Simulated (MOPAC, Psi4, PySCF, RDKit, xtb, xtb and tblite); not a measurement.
Two geometries of SMILES OB(O)c1ccccc1 (C₆H₇BO₂), singlet, relaxed at GFN2-xTB with one dihedral held; other torsions can differ between them too.

Structure A

```
16

O      2.7228     1.0364     0.0873
B      2.0085    -0.0732    -0.2005
O      2.6997    -1.1967    -0.5436
C      0.4300     0.0039    -0.1238
C     -0.1968     1.2190     0.1567
C     -1.5737     1.3197     0.2282
C     -2.3623     0.2002     0.0210
C     -1.7638    -1.0168    -0.2569
C     -0.3855    -1.1099    -0.3281
H      3.6700     0.9114     0.0173
H      2.1758    -1.9691    -0.7476
H      0.4222     2.0881     0.3186
H     -2.0356     2.2719     0.4463
H     -3.4389     0.2743     0.0762
H     -2.3730    -1.8949    -0.4183
H      0.0602    -2.0734    -0.5442
```

Structure B

```
16

O     -2.7226     1.0326     0.0992
B     -2.0132    -0.0883    -0.1590
O     -2.6463    -1.1005    -0.8157
C     -0.4793    -0.1158     0.2299
C      0.1202     1.0148     0.7871
C      1.4579     1.0230     1.1359
C      2.2328    -0.1077     0.9378
C      1.6602    -1.2426     0.3896
C      0.3217    -1.2428     0.0405
H     -3.6687     0.9256    -0.0037
H     -2.1167    -1.8699    -1.0162
H     -0.4883     1.8929     0.9400
H      1.8996     1.9113     1.5641
H      3.2785    -0.1059     1.2099
H      2.2588    -2.1290     0.2336
H     -0.1047    -2.1435    -0.3845
```

**Question.** Which is lower in energy at the level PBE0-D3(BJ)/def2-SVP // GFN2-xTB run with Psi4 1.11, and by how much?

**Answer.** A is lower, by 0.64 kcal/mol (dihedral H10–O1–B2–O3: 0° in A, 15° in B).

E(B) − E(A) in kcal/mol at the other levels, on the same two geometries: GFN2-xTB (xtb and tblite) 0.64; PBE0/def2-SVP // GFN2-xTB (Psi4) 0.64; PBE/def2-SVP // GFN2-xTB (Psi4) 0.63; PBE-D3(BJ)/def2-SVP // GFN2-xTB (Psi4) 0.63; UFF // GFN2-xTB (RDKit) -0.59; PM3, restricted, heats of formation // GFN2-xTB (MOPAC) 0.50; PM6, restricted, heats of formation // GFN2-xTB (MOPAC) 0.51; GFN1-xTB // GFN2-xTB (xtb) 0.60; restricted B3LYP/6-31G*, spherical d, density fitting // GFN2-xTB (PySCF) 0.67; restricted Hartree-Fock/LANL2DZ, density fitting // GFN2-xTB (PySCF) 0.70; restricted MP2 (frozen core)/6-31G*, spherical d // GFN2-xTB (PySCF) 0.71; restricted LDA (SVWN5)/6-31G*, spherical d, density fitting // GFN2-xTB (PySCF) 0.68.
